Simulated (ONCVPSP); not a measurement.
**How hard is this Ra (Z = 88) ONCV potential?**

```
Element                 : Ra (Z = 88)
Generator               : ONCVPSP 4.0.1
Type                    : optimised norm-conserving Vanderbilt (ONCV)
Functional              : PBEsol
Relativity              : scalar-relativistic
Frozen core             : [Xe] 4f14 5d10
Valence charge          : 10
Reference configuration : 6s2 6p6 7s1.75 (charge +0.25)
Partial waves           : 6s+7s: rc 2.50 bohr, ncon 5, nbas 8, qcut 3.8 1/bohr, 2 projectors; 6p: rc 2.10 bohr, ncon 3, nbas 6, qcut 3.4 1/bohr, 2 projectors, debl 1.5 Ha; d scattering state at 0.11 Ha: rc 2.05 bohr, ncon 4, nbas 7, qcut 5.4 1/bohr, 2 projectors, debl 2.6 Ha
Local potential         : polynomial inside 1.75 bohr (lpopt 4, dvloc0 2 Ha)
Core correction         : Teter function, fcfact 3.25, rcfact 1.65
```

In the d channel the program set the typed energies aside and used 0.050, 2.650 Ha.

Problem. For each optimised wave give the share of its norm inside rc, the residual kinetic energy above qcut (Ha) and the cutoffs (Ha) for errors of 10, 1, 0.1 and 0.01 mHa per electron.

Solution.

| wave | norm inside rc | residual KE | 10 mHa | 1 mHa | 0.1 mHa | 0.01 mHa |
| --- | --- | --- | --- | --- | --- | --- |
| 6s | 0.927 | 2.2e-03 | 5.6 | 11.9 | 25.0 | 28.9 |
| 7s | 0.060 | 7.6e-04 | 4.3 | 7.0 | 14.5 | 27.7 |
| 6p | 0.556 | 4.5e-03 | 3.0 | 19.5 | 33.7 | 68.1 |
| p projector 2 | 0.086 | 4.8e-03 | 3.1 | 9.1 | 24.2 | 38.6 |
| d projector 1 | 0.204 | 7.5e-04 | 3.5 | 14.0 | 37.7 | 51.0 |
| d projector 2 | 0.131 | 3.7e-02 | 19.6 | 50.8 | 58.6 | 81.0 |

The occupied waves need 19 Ha and 34 Ha for 1 and 0.1 mHa. The cutoffs count occupied waves only; projector 2 of the d channel, the hardest unoccupied one, needs 51 Ha at the loose tolerance. Note: ghosts flagged at negative energy: d at -22.6 eV; GHOST(+) flagged for s at 109.0 eV. A true bound ghost makes a file unfit for plane-wave use.

The ONCVPSP run behind this took 6.1 s of wall time on one thread (processor not recorded).
